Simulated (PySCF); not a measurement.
Order these species by their calculated properties.

Each SMILES stands for a single optimised conformer of the isolated species, non-relativistic unless stated; the electronic structure was computed with PySCF and density fitting.

The conformers computed, where there is a choice (atom-mapped SMILES and torsion angles):
- `[H]/[N:6]=[CH:5]\[CH:4][CH2:3][CH2:2][CH3:1]`: C1–C2–C3–C4 180°, C2–C3–C4–C5 -110°, C3–C4–C5–N6 177°
- `[NH:1][C:2](=[O:3])[C@@H:4]1[S:5][CH2:6][C:7]1=[O:8]`: N1–C2–C4–S5 7°, H–N1–C2–O3 6°
- `[H]/[N:6]=[C:5]/[C:2]([CH3:1])([CH3:3])[CH3:4]`: C1–C2–C5–N6 15°
- `[CH2:1][N:2]([CH:3]=[CH2:4])[CH2:5][CH3:6]`: C1–N2–C3–C4 175°, C1–N2–C5–C6 -91°
- `[CH3:1][CH2:2][C@@H:3]1[CH2:4][CH2:5][N:6]1`: C1–C2–C3–C4 -77°
- `[CH2:1]/[CH:2]=[CH:3]/[N:4]([CH3:5])[CH3:6]`: C2–C3–N4–C5 -8°
- `[CH2:1]=[C:2][SiH2:3][CH2:4][C:5]#[N:6]`: C1–C2–Si3–C4 99°, C2–Si3–C4–C5 -63°

Task: Rank by isotropic g value, lowest first (unrestricted B3LYP/pcH-1, mean-field spin–orbit at GFN2-xTB geometries).
A. `[H]/N=C\[CH]CCC` [radical]
B. `[H]/N=[C]/C(C)(C)C` [radical]
C. `[C@@H]1(C(CS1)=O)C([NH])=O` [radical]
D. `N(C=C)([CH2])CC` [radical]

Result: B (2.00144), D (2.00278), A (2.00337), C (2.00501).

Task: By how much do the two ends of that ranking differ?

Result: By 0.00357, between `[NH]C(=O)[C@@H]1SCC1=O` [doublet state] and `[H]/N=[C]/C(C)(C)C` [doublet state].

Task: Rank by smallest rotational constant, highest first (GFN2-xTB).
A. `[CH2]/C=C/N(C)C` [radical]
B. `[SiH2]n1cccc1` [radical]
C. `C(C)C[CH]/C=N\[H]` [radical]
D. `[C@H]1(CC[N]1)CC` [radical]
E. `C=[C][SiH2]CC#N` [radical]
F. `[H]/N=[C]/C(C)(C)C` [radical]
G. `[CH2]N(C=C)CC` [radical]

Result: F (2.760 GHz), G (2.155 GHz), D (2.047 GHz), B (1.760 GHz), A (1.661 GHz), E (1.445 GHz), C (1.297 GHz).

Task: Give the two extremes of that set in cm⁻¹.

Result: `[H]/N=C\[CH]CCC` [doublet state]: 0.0433 cm⁻¹; `[H]/N=[C]/C(C)(C)C` [doublet state]: 0.0921 cm⁻¹.

Timing: 8 timed runs behind this (inputs of 12 to 16 atoms) took 31 s to 1.8 min of wall time each (median 44 s), on one thread of various AMD EPYC and Arm Neoverse processors. The hosts were shared, so the times are rough.
